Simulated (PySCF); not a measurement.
Static response to an electric field

Compound: CoCp(C2H4)2, C9H13Co (singlet state).
Cartesian coordinates in Å at the PBE0-D3(BJ)/def2-SVP level; atoms count from 1:
```xyz
23
C9H13Co angstrom
Co    -0.005    0.008   -0.049
C     -1.195    0.266    1.619
C     -0.134    1.211    1.656
C      1.076    0.470    1.660
C      0.761   -0.924    1.680
C     -0.643   -1.051    1.659
H     -2.258    0.501    1.574
H     -0.232    2.295    1.651
H      2.081    0.890    1.658
H      1.480   -1.742    1.690
H     -1.206   -1.982    1.647
C      1.404    0.745   -1.270
C      1.454   -0.657   -1.252
H      0.998    1.270   -2.138
H      2.130    1.333   -0.700
H      2.220   -1.172   -0.664
H      1.089   -1.234   -2.105
C     -1.398   -0.738   -1.283
C     -1.421    0.665   -1.306
H     -0.987   -1.299   -2.126
H     -2.144   -1.290   -0.704
H     -2.185    1.216   -0.751
H     -1.026    1.208   -2.168
```

Level: B3LYP/def2-SVPD (PySCF), static field, nuclei fixed, core orbitals frozen in the response. The polarisability tensor in these axes (au):

```
x   129.16   0.56  -0.12
y     0.56 110.33  -0.33
z    -0.12  -0.33 143.53
```

Diagonalise the tensor; give its mean and Δα, where Δα² is half the sum of the squared differences of the eigenvalues.

Principal values 110.31, 129.18 and 143.53 au; mean 127.67 au = 18.92 Å³ = 21.05 × 10⁻⁴⁰ C²·m²/J; Δα = 28.86 au (23 % of the mean).

What is the dipole moment, and where does it point?

(0.00, -0.05, 0.61) D, 0.61 D in size, pointing from the negative to the positive side. Measured along this direction, the outermost atoms are H23 and H14 at the negative end and H10, H11, C5 and C6 at the positive end.

What would n − 1 = 2πNα be for an ideal gas of these molecules at 500 K and 1 atm, electronic part alone?

N = p/kT = 1.4678 × 10¹⁹ cm⁻³, so n − 1 = 2π × N × 18.92 × 10⁻²⁴ cm³ = 1745 × 10⁻⁶ at long wavelengths.

In a dilute gas of rigid molecules at 500 K, how does the orientational term μ²/3kT compare with the electronic polarisability?

In Gaussian units μ²/3kT = 1.81 Å³ against 18.92 Å³, a ratio of 0.10; the Debye molar polarisation (4π/3)N_A(α + μ²/3kT) is 52.3 cm³/mol, leaving out the vibrational part.

Find the Langevin capture rate constant for H3+ (3.023 u) meeting this molecule (180.035 u), k = 2.342 × 10⁻⁹ cm³/s × √(α in Å³ / reduced mass in u).

The reduced mass is 2.97 u, so k = 5.91 × 10⁻⁹ cm³/s. The formula leaves out the permanent dipole, which adds to the capture rate.

Sum over states: ᾱ = Σ f/ω², ω in Eh. What share falls to these 15 lowest TDDFT singlets (eV, f)? 2.60, 0.0039; 2.75, 0.0001; 2.82, 0.0000; 3.12, 0.0002; 3.62, 0.0005; 4.37, 0.0590; 4.50, 0.0032; 4.62, 0.0022; 5.01, 0.0000; 5.13, 0.0001; 5.23, 0.0026; 5.35, 0.1535; 5.54, 0.0371; 5.54, 0.0380; 5.56, 0.0076.

They add up to 9.01 au, 7.1 % of the 127.67 au; the largest single term is 3.98 au, from the state at 5.35 eV. Terms in order: 0.43, 0.01, 0.00, 0.01, 0.03, 2.29, 0.12, 0.08, 0.00, 0.00, 0.07, 3.98, 0.90, 0.92, 0.18 au. Higher excitations give the rest. The strengths listed sum to 0.308.

Rayleigh depolarisation ratio (linearly polarised light, static tensor)?

ρ = 3Δα²/(45ᾱ² + 4Δα²) = 2498.7/(733504 + 3331.6) = 0.00339.

Geometry: PBE0-D3(BJ)/def2-SVP; no solvent, vibrations or thermal averaging.

Run time: the TDDFT B3LYP/def2-SVPD run behind this (23 atoms in its input) took 2.1 min on 2 threads of Intel Xeon Platinum 8488C, with a peak memory of 2 GiB. The host was shared, so the time is rough.
